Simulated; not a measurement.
Consider the redistribution: `C[SiH](C)OP` + `F[SiH]([SiH3])[SiH3]` → `F[SiH]([SiH3])P` + `C[SiH](C)O[SiH3]`.

Calculated with an electronic-structure code (gas phase, PBE0-D4/def2-TZVP geometries, no zero-point term in ΔE). CCSD(T)/CBS adds triple-zeta CCSD(T) − MP2 to the extrapolated MP2 energy (def2 sets, frozen cores). Functionals use def2-TZVPP. B3LYP here is the variant with VWN-RPA as its local correlation; programs differ in this. Each species was taken in one conformer, which may not be the lowest.

```
               species  B3LYP energy (Eh)
         `C[SiH](C)OP`         -787.90493
`F[SiH]([SiH3])[SiH3]`         -972.71977
     `F[SiH]([SiH3])P`        -1023.98906
    `C[SiH](C)O[SiH3]`         -736.68756
```

Q: Work out ΔE.

A: ΔE = (-1023.98906) + (-736.68756) − (-787.90493) − (-972.71977) = -0.05192 Eh = -1.41 eV. CCSD(T)/CBS gives -1.48 eV.

Largest T1 diagnostic among the species: 0.014.

From PBE to PBE0 (25 % exact exchange), in def2-TZVPP and without D4, ΔE moves by −0.07 eV.

Wall-clock times of runs on species here: CCSD(T)/def2-TZVPP single point (4 runs), 11 s to 9.3 min each. They ran on 2 to 4 threads of various AMD EPYC and Arm Neoverse processors, plus one NVIDIA H100 GPU for one of the runs. Shared hosts and GPUs; development build.
